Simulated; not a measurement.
RuCp(CO)2(vinyl) (C₉H₈O₂Ru), relaxed as a singlet with RKS PBE0-D4/def2-SVP, starting from the GFN2-xTB geometry. Force threshold 0.03 eV/Å.

In the def2 sets Ru takes a core potential; there is no spin–orbit coupling. The relaxation made no stability test and no search for a lower SCF solution.

Start:

```xyz
20

Ru   -0.256    0.565   -0.104
C     1.585   -0.635   -0.558
C     1.422    0.315   -1.614
C     0.205    0.040   -2.264
C    -0.399   -1.083   -1.619
C     0.487   -1.527   -0.608
H     2.501   -0.800   -0.004
H     2.170    1.026   -1.940
H    -0.147    0.503   -3.177
H    -1.241   -1.645   -2.006
H     0.391   -2.442   -0.037
C    -1.853    1.458   -0.333
O    -2.825    2.035   -0.540
C     0.370    1.982    0.895
O     0.771    2.876    1.493
C    -0.982   -0.302    1.638
C    -0.280   -0.479    2.739
H    -1.965   -0.781    1.579
H     0.693   -0.033    2.894
H    -0.646   -1.073    3.566
```

```tsv
step	energy (eV)	largest force component (eV/Å)	SCF passes
1	-16115.3767	0.867	21
2	-16115.5038	0.605	23
3	-16115.5091	0.836	24
4	-16115.5330	0.200	23
5 (rejected)	-16115.5033	0.528	23
6	-16115.5562	0.124	24
7	-16115.5568	0.248	24
8	-16115.5605	0.035	26
9	-16115.5606	0.054	24
10	-16115.5610	0.005	18
```

Force components are those of the run's own axes.

End:

```tsv
atom	x (Å)	y (Å)	z (Å)
Ru1	-0.229	0.532	-0.145
C2	1.628	-0.669	-0.620
C3	1.444	0.306	-1.660
C4	0.220	0.026	-2.312
C5	-0.366	-1.126	-1.683
C6	0.519	-1.556	-0.659
H7	2.483	-0.743	0.050
H8	2.134	1.111	-1.909
H9	-0.200	0.578	-3.152
H10	-1.298	-1.610	-1.970
H11	0.353	-2.392	0.018
C12	-1.854	1.403	-0.336
O13	-2.864	1.929	-0.481
C14	0.433	1.925	0.881
O15	0.868	2.776	1.515
C16	-0.947	-0.306	1.604
C17	-0.306	-0.433	2.769
H18	-1.944	-0.765	1.528
H19	0.685	-0.005	2.956
H20	-0.757	-0.982	3.605
```

By distances, no bond broke or formed. The bond that changes most is Ru1–C5, from 2.24 to 2.27 Å (atoms count from 1).

No frequencies were taken in this run, so the end may be a saddle point.

Hardware: 4 threads of Arm Neoverse V1 on a shared host. Wall time 90 s, peak host memory 0.96 GiB.
